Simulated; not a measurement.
System: SnS, net charge 0, singlet state. SMILES: [Sn]=[S]
Geometry: optimised at B3LYP-D3(BJ)/def2-TZVP.

Quantity: vertical electron affinity (to the doublet state of charge -1; a negative value means that the extra electron is unbound and the number depends on the basis; each state is the SCF solution reached for its spin; for the singlet T1 is 0.026), in eV. Correlated levels leave the core frozen unless marked. Open shells are spin-unrestricted. Spin-orbit coupling is left out. The frozen core is the preceding noble-gas configuration, with the filled d and f shells of earlier blocks. Past Kr the def2 sets carry scalar-relativistic core potentials. Anions need diffuse functions: def2-D sets add few. 

| level | program | vertical electron affinity (eV) |
|---|---|---|
| r2SCAN/def2-TZVPD | unnamed code | 0.83 |
| CAM-B3LYP/def2-TZVPD | unnamed code | 0.85 |
| wB97M-V/def2-TZVPD | unnamed code | 0.79 |
| wB97X/def2-TZVPD | unnamed code | ? |
| CCSD/def2-SVPD | unnamed code | 0.51 |

### Question
What belongs in the gaps?

### Answer

- wB97X/def2-TZVPD, vertical electron affinity (eV): 0.80
